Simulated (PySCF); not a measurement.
Excitations are Tamm–Dancoff values on a coarser integration grid. The basis has no diffuse functions, so Rydberg states are missing or too high.

# C$_{2}$H$_{4}$O$_{2}$S, SMILES `C[S@@](=O)C=O` (charge 0, multiplicity 1)

Level of theory: TPSSh-D3(BJ)/def2-TZVP (PySCF).

```yaml
HOMO: -6.33 eV
dipole_moment: 1.95 D
LUMO: -2.56 eV
HOMO–LUMO gap: 3.76 eV
S1 excitation (TDA): 3.29 eV
S1 oscillator strength: 0.010
T1 excitation (TDA): 2.71 eV
S1–T1 gap (TDA): 0.58 eV
total_energy: -627.3471 Ha
cost: roughly 12 core-minutes
```

Bond lengths (Å): C1–S2 1.823, C1–H6 1.091, C1–H7 1.090, C1–H8 1.089, S2–O3 1.489, S2–C4 1.871, C4–O5 1.193, C4–H9 1.110. Bond angles (°): S2–C1–H6 107.9, S2–C1–H7 108.9, S2–C1–H8 106.8, H6–C1–H7 111.6, H6–C1–H8 110.8, H7–C1–H8 110.6, C1–S2–O3 109.4, C1–S2–C4 93.3, O3–S2–C4 105.6, S2–C4–O5 124.9, S2–C4–H9 109.4, O5–C4–H9 125.7.
Charge 0, spin multiplicity 1.
